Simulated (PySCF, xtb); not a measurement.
CH3ClF2OSi, SMILES OC[Si](F)(F)Cl. Other conformers were not sampled.

Harmonic wavenumbers (cm⁻¹) from GFN2-xTB run with xtb 6.7.1 at its own minimum, in rising order: 42, 98, 140, 176, 217, 238, 327, 362, 509, 730, 774, 852, 881, 1064, 1123, 1282, 1328, 1452, 2876, 2974, 3547.

What does B3LYP-D3(BJ)/def2-SVP run with PySCF give at its own minimum? (An estimate is asked for; the answer gives what the named calculation found.)

79, 122, 182, 224, 275, 295, 373, 402, 521, 726, 783, 907, 972, 1079, 1163, 1302, 1383, 1445, 2980, 3082, 3792. Paired by order, the mean absolute difference is 53 cm⁻¹ and the zero-point energies are 30.0 and 31.6 kcal/mol.
